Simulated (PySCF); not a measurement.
- GFN2-xTB structure
- shielding tensors at PBE0/pcSseg-1 (GIAO)
- run in PySCF 2.14
- averaged over atoms made equivalent by symmetry, fast rotation or ring inversion, isolated molecule, a single conformation, non-relativistic

Shifts are taken against calculated references (same method and geometry level): TMS for 1H, 13C. Acid and N–H amide carbonyl carbons lie up to 10 ppm further downfield in solution (hydrogen bonding). Shifts are as computed. Against solution values, carbons near 30 ppm lie about +3 ppm off and those near 130 ppm about +5 ppm. Of 1211 compounds with measured shifts, 218 miss one by over three times the rms of a fit or turn the order of signals round; such compounds aren't used in these exercises. OH and NH positions are gas-phase values without hydrogen bonding to other molecules.

Q: Order these molecules by the shift of their most shielded carbon-bound hydrogen, lowest δ first.
A. Fc1cccc(C#P)c1
B. CNC(=O)[C@H]1CC[SiH2]1
C. C#C/C=C(\C)[Si](F)(F)F
D. CC1=C(F)[C@@H]2C[C@@H]2C1
E. F[Si](F)(F)C1=CCC=C1

A: D (0.04 ppm, hydrogen on a three-membered-ring carbon), B (1.38 ppm, hydrogen on an sp3 CH2 bonded to Si), C (2.30 ppm, hydrogen on an allylic methyl carbon), E (3.27 ppm, hydrogen on an allylic sp3 CH2), A (7.35 ppm, hydrogen on an aromatic CH).

Q: Order these molecules by the shift of their most shielded carbon, lowest δ first.
A. F[Si](F)(F)C1=CCC=C1
B. CC1=C(F)[C@@H]2C[C@@H]2C1
C. C[Si@@H](O)[Si@](C)(F)O[SiH3]
D. Fc1cccc(C#P)c1
E. CNC(=O)[C@H]1CC[SiH2]1
F. C#C/C=C(\C)[Si](F)(F)F

A: C (1.4 ppm, methyl carbon bonded to Si), E (7.0 ppm, sp3 CH2 bonded to Si), B (13.3 ppm, allylic methyl carbon), F (20.9 ppm, allylic methyl carbon), A (48.3 ppm, allylic sp3 CH2), D (123.5 ppm, aromatic CH).

Q: How many 13C and 1H signals does each give (equivalence by symmetry and fast rotation, but not about amide C–N or C=N bonds)? `Fc1cccc(C#P)c1`, `F[Si](F)(F)C1=CCC=C1`, `C#C/C=C(\C)[Si](F)(F)F`, `CC1=C(F)[C@@H]2C[C@@H]2C1`, `CNC(=O)[C@H]1CC[SiH2]1`, `C[Si@@H](O)[Si@](C)(F)O[SiH3]`

A: Fc1cccc(C#P)c1: 7 C, 4 H; F[Si](F)(F)C1=CCC=C1: 5 C, 4 H; C#C/C=C(\C)[Si](F)(F)F: 5 C, 3 H; CC1=C(F)[C@@H]2C[C@@H]2C1: 7 C, 7 H; CNC(=O)[C@H]1CC[SiH2]1: 5 C, 9 H; C[Si@@H](O)[Si@](C)(F)O[SiH3]: 2 C, 5 H.

Timing: 6 timed runs behind this (PBE0/pcSseg-1 NMR shielding; inputs of 13 to 19 atoms) took 24 to 76 s of wall time each (median 51 s), on one thread of various Arm Neoverse and Intel Xeon processors. The hosts were shared with other jobs, which can slow a run.
